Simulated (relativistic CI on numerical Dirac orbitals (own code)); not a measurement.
Mt31+: sensitivity of the levels to the model

Base calculation: Dirac-Coulomb-Breit CI, orbitals from a KLI potential per configuration, model QED (radiative potential, 1s self-energy scaled to tabulated hydrogen-like ionisation energies), unscaled Slater integrals.

CI space (outside the closed core [Kr] 4d10 4f14): 5s2 5p6 5d10, 5s2 5p6 5d9 5f, 5s2 5p6 5d9 6s, 5s2 5p6 5d9 5g, 5s2 5p5 5d10 5f, 5s2 5p6 5d9 6p, 5s2 5p5 5d10 5g, 5s 5p6 5d10 5f, 5s2 5p6 5d9 6d, 5s2 5p5 5d10 6s, 5s2 5p6 5d9 7s, 5s2 5p6 5d9 6f, 5s 5p6 5d10 5g, 5s2 5p5 5d10 6p, 5s2 5p6 5d9 7p, 5s2 5p6 5d9 6g, 5s2 5p6 5d9 7d, 5p6 5d10 5f2, 5p6 5d9 5f3, 5p6 5d9 5f2 6s, 5p6 5d9 5f2 5g, 5p5 5d10 5f3, 5p6 5d9 5f2 6p, 5p5 5d10 5f2 5g. Double excitations out of closed p, d and f shells are left out; levels of such configurations are missing from the list, as are those of other unlisted configurations, and high levels can miss mixing partners. These lack a partner that the ground configuration has and come out too high: 5s2 5p6 5d9 6d, 5s2 5p5 5d10 6s, 5s2 5p6 5d9 7s, 5s2 5p6 5d9 6f, 5s2 5p5 5d10 6p.

The lowest level and the first level of each name with at least 55 % of one term (blank where a level has no safe partner in the second run):

```tsv
Level	Base (eV)	Shift (eV)
5s2 5p6 5d10 1S_0	0.000	0.000
5s2 5p6 5d9 5f 3P°_0	182.923	+0.047
5s2 5p6 5d9 5f 3P°_1	185.406	+0.044
5s2 5p6 5d9 5f 3H°_5	188.525	+0.046
5s2 5p6 5d9 5f 3F°_3	191.144	+0.045
5s2 5p6 5d9 5f 3H°_6	194.281	+0.021
5s2 5p6 5d9 5f 3F°_4	198.233	+0.021
5s2 5p6 5d9 5f 3G°_5	199.697	+0.021
5s2 5p6 5d9 5f 3D°_1	206.127	+0.012
5s2 5p6 5d9 6s 3D_3	211.906	-0.743
5s2 5p6 5d9 6s 1D_2	213.291	-0.740
5s2 5p6 5d9 5f 3H°_4	218.458	-0.009
5s2 5p6 5d9 5f 3G°_3	224.199	-0.010
5s2 5p6 5d9 6s 3D_1	242.813	-0.799
5s2 5p6 5d9 6s 3D_2	243.786	-0.798
5s2 5p6 5d9 5f 1P°_1	254.388	-0.003
5s2 5p6 5d9 6p 3F°_2	291.396	-0.253
5s2 5p6 5d9 6p 3F°_4	335.646	-0.186
5s2 5p6 5d9 6p 1P°_1	336.447	-0.187
5s2 5p6 5d9 6p 3D°_3	338.256	-0.185
5s2 5p6 5d9 6p 3P°_0	364.693	-0.244
5s2 5p5 5d10 5f 3D_1	373.211	+0.223
```

At this charge energies of transitions that change n are usually good to better than 1 %, and those within a shell (Δn = 0) to a few per cent.

Question: One thing was changed in a second run, which moved the levels as shown. Which?
A. configuration mixing switched off
B. P86 correlation estimate
C. QED terms removed
D. Breit term removed

Answer: C. QED terms removed. QED shifts follow the density of s (and p1/2) electrons at the nucleus, so configurations move by their count of such electrons; where none moves, the smaller shifts of p3/2 electrons and of j = l + 1/2 against j = l − 1/2 set the pattern.

LS names give the leading component of a level, which can be under half, so a name can repeat, a term be missing and a line seem to break the LS rules.

Of two timed runs behind this, the shorter took 5.5 s of wall time and the longer 6.3 s, on one thread of Intel Xeon Platinum 8375C (Ice Lake). The hosts were shared, so the times are rough.
